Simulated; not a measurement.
Mo(CO)6 (MoC6O6), relaxed as a triplet with UKS PBE-D4/def2-SVP, starting from the PBE-D4/def2-SVP geometry of the neutral singlet. Force threshold 0.03 eV/Å.

In the def2 sets Mo takes a core potential; there is no spin–orbit coupling. At PBE-D4/def2-SVP a singlet of charge 0 lies 3.14 eV below the triplet, each at its own geometry.

Start:

| atom | x (Å) | y (Å) | z (Å) |
| --- | --- | --- | --- |
| Mo1 | -0.0011 | -0.0004 | 0.0003 |
| C2 | -1.1841 | -1.2954 | -1.0740 |
| O3 | -1.8486 | -2.0213 | -1.6826 |
| C4 | 1.1811 | 1.3006 | 1.0676 |
| O5 | 1.8454 | 2.0358 | 1.6653 |
| C6 | -1.1422 | -0.3370 | 1.6782 |
| O7 | -1.7791 | -0.5261 | 2.6256 |
| C8 | 1.1490 | 0.3351 | -1.6713 |
| O9 | 1.7996 | 0.5234 | -2.6095 |
| C10 | -1.2349 | 1.5574 | -0.5297 |
| O11 | -1.9300 | 2.4329 | -0.8285 |
| C12 | 1.2278 | -1.5623 | 0.5302 |
| O13 | 1.9168 | -2.4428 | 0.8284 |

Q: Estimate the energy that the relaxation releases and the steps that it takes.

A: 0.34 eV, in 26 steps; 2.6 min on 4 threads of Arm Neoverse V1 on a shared host. The force fell under the threshold at step 4, but the optimiser went on and released 0.198 eV more. No frequencies were taken in this run, so the end may be a saddle point.

Q: Does the start keep its bonding and symmetry?

A: By distances, no bond broke or formed. The bond that changes most is Mo1–C6, from 2.06 to 2.20 Å (atoms count from 1). Point group Oh at the start, Cs at the end, both within 0.05 Å.

Q: Predict the relaxed structure.

A: 
| atom | x (Å) | y (Å) | z (Å) |
| --- | --- | --- | --- |
| Mo1 | 0.096 | 0.062 | -0.035 |
| C2 | -1.187 | -1.318 | -1.135 |
| O3 | -1.635 | -1.968 | -1.984 |
| C4 | 0.977 | 1.235 | 1.396 |
| O5 | 1.524 | 1.923 | 2.161 |
| C6 | -1.161 | -0.314 | 1.736 |
| O7 | -1.541 | -0.236 | 2.831 |
| C8 | 0.939 | 0.097 | -1.900 |
| O9 | 1.484 | 0.181 | -2.927 |
| C10 | -1.100 | 1.639 | -0.561 |
| O11 | -1.768 | 2.536 | -0.861 |
| C12 | 1.334 | -1.483 | 0.491 |
| O13 | 2.039 | -2.353 | 0.787 |
Bond lengths: 6 × C–Mo 2.05 to 2.20 Å; 6 × C–O 1.16 to 1.17 Å.
